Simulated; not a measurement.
`N[SiH](F)OCF` + H₂ → `N[SiH2]F` + `OCF`  (hydrogenolysis of the Si–O bond)

Computed with an electronic-structure code on PBE0-D4/def2-TZVP structures; ΔE is electronic, products minus reactants. CCSD(T)/CBS is the MP2 limit (def2-TZVPP, def2-QZVPP) plus CCSD(T) − MP2 in def2-TZVPP, frozen cores. This one scheme is used for every species. DFT in def2-TZVPP. B3LYP here is the variant with VWN-RPA as its local correlation; programs differ in this. Each species was taken in one conformer, which may not be the lowest.

| level | ΔE (kJ/mol) |
| --- | --- |
| PBE-D4 | 80.9 |
| B3LYP-D4 | 90.6 |

(1) What does CCSD(T)/CBS give? (Estimate.)

Largest T1 diagnostic among the species: 0.011.

## Answers

(1) The calculation gave: +90.9 kJ/mol. The listed levels differ from it by -10.0, -0.3 kJ/mol.

In def2-TZVPP, CCSD(T) changes the Hartree–Fock value by +7.4 kJ/mol (the triples alone add +2.3 kJ/mol) and MP2 changes it by +12.4 kJ/mol. The D4 term adds +11.0 kJ/mol with B3LYP and +6.1 kJ/mol with PBE0; it sums over pairs of atoms, weighted by their polarisabilities, and B3LYP, whose exchange is more repulsive, gets the larger term.

CCSD(T)/CBS has its own doubt, a few kJ/mol and more with outer-core shells, so smaller differences from it don't rank the levels.

Wall-clock times of runs on species here (2 to 7 atoms): CCSD(T)/def2-QZVPP single point, 0.15 s; PBE0-D4/def2-TZVP vibrational analysis (3 runs), 0.15 to 43 s each. They ran on 2 threads (processor not recorded). The program was a development build.
